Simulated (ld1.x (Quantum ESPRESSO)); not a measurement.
# PBE TM semilocal dataset for hydrogen (H), non-relativistic all-electron reference.

H (Z = 1), norm-conserving Troullier–Martins (semilocal form), made with ld1.x (Quantum ESPRESSO) 7.5 (PBE, non-relativistic). Core none, reference 1s0.5 (charge +0.5). Waves: 2p channel at -0.15 Ry: rc 0.95 bohr; 1s (bound): rc 0.90 bohr. Local part: the s channel. Core correction: none.

Calculated quality:

- Cutoffs needed: 21 Ry and 50 Ry (the cutoffs (Ry, on a coarse ladder) from which the occupation-weighted sum of valence levels, in a spherical-Bessel basis at the reference potential, stays within 10 and 1 mRy of its value at 400 Ry)
- Ghost test: no extra level below or beside the all-electron valence levels (p, s tested); the semilocal form is local in each channel, so this says nothing of the separable form that plane-wave codes build from it (spherical-Bessel basis up to 400 Ry, 20 bohr box)

Generation and tests took about 0.15 s on one core of a shared server CPU.
